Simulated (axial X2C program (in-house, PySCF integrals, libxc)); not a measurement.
**Curves of CmSH⁺ from open-shell CI on f7 s1**

Computed with an axial X2C code built on PySCF integrals: two-component X2C with atomic mean-field Coulomb and Gaunt terms, basis Cm dyall-v3z, S dyall-v3z, H dyall-v3z (cores contracted in-house). Orbitals come from Hartree–Fock averaged over the configuration Cm f7 s1; CI then distributes these electrons over the f, s shells of Cm.

Scan along the Cm–S bond with SH moving as one mass, its bond held at 1.340 Å; masses Cm 247.070 u, S 31.972 u, H 1.008 u. Energies in cm⁻¹ from the lowest point; levels are followed by energy order within each Ω. Lowest level at 2.437 Å: 100% f7 s1.

```
R (Å)  (1)Ω=0  (1)Ω=1  (1)Ω=2  (1)Ω=3  (1)Ω=4  (2)Ω=3  (2)Ω=2  (2)Ω=1  (2)Ω=0
2.266    2569    2572    2579    2589    2601    8181    8196    8212    8218
2.352     628     629     634     641     649    6020    6037    6054    6061
2.437       0       1       4       9      13    5216    5234    5252    5258
2.534     440     440     442     444     446    5496    5515    5532    5538
2.632    1776    1777    1777    1778    1778    6707    6725    6741    6747
2.742    3991    3992    3992    3991    3990    8813    8831    8846    8851
2.876    7306    7306    7305    7304    7302   12030   12046   12060   12065
```

Problem. Fit the curves (1)Ω=0, (1)Ω=1, (1)Ω=2, (1)Ω=3, (1)Ω=4, (2)Ω=3, (2)Ω=2, (2)Ω=1, (2)Ω=0 near their minima.

Solution. From the open-shell CI curves, Te from the lowest:

```json
{"level": "(1)Ω=0", "Te (cm⁻¹)": "0", "Re (Å)": "2.446", "ωe (cm⁻¹)": "384.8"}
{"level": "(1)Ω=1", "Te (cm⁻¹)": "1", "Re (Å)": "2.446", "ωe (cm⁻¹)": "384.8"}
{"level": "(1)Ω=2", "Te (cm⁻¹)": "4", "Re (Å)": "2.446", "ωe (cm⁻¹)": "384.8"}
{"level": "(1)Ω=3", "Te (cm⁻¹)": "8", "Re (Å)": "2.446", "ωe (cm⁻¹)": "384.8"}
{"level": "(1)Ω=4", "Te (cm⁻¹)": "12", "Re (Å)": "2.447", "ωe (cm⁻¹)": "384.8"}
{"level": "(2)Ω=3", "Te (cm⁻¹)": "5186", "Re (Å)": "2.460", "ωe (cm⁻¹)": "382.1"}
{"level": "(2)Ω=2", "Te (cm⁻¹)": "5205", "Re (Å)": "2.460", "ωe (cm⁻¹)": "382.0"}
{"level": "(2)Ω=1", "Te (cm⁻¹)": "5222", "Re (Å)": "2.460", "ωe (cm⁻¹)": "381.9"}
{"level": "(2)Ω=0", "Te (cm⁻¹)": "5229", "Re (Å)": "2.460", "ωe (cm⁻¹)": "381.9"}
```

Without dynamic correlation distances can be off by several hundredths of an Å (long for ionic bonds, short for multiple bonds) and the wavenumbers are rough.

Dynamic correlation is missing, so gaps between terms are too wide and other configurations may lie lower; the lowest level listed is that of this model, not necessarily the ground state. At most 4 roots were kept for each Ω > 0 (twice that for Ω = 0) within 2.2 eV of the lowest, so higher up levels can be missing between those listed; levels with Ω > 0 are doubly degenerate and listed once, Ω = 0 levels singly. The molecule was held linear; bending was not examined. Hydrosulfides and their kin are strongly bent in nature, so this linear model does not describe the real molecule.

Time and hardware: 9 timed runs behind this (inputs of 3 atoms) needed 2.4 to 45 s of wall time each (median 3.7 s), on one thread of Intel Xeon 6975P-C (Granite Rapids). The hosts were shared with other jobs.
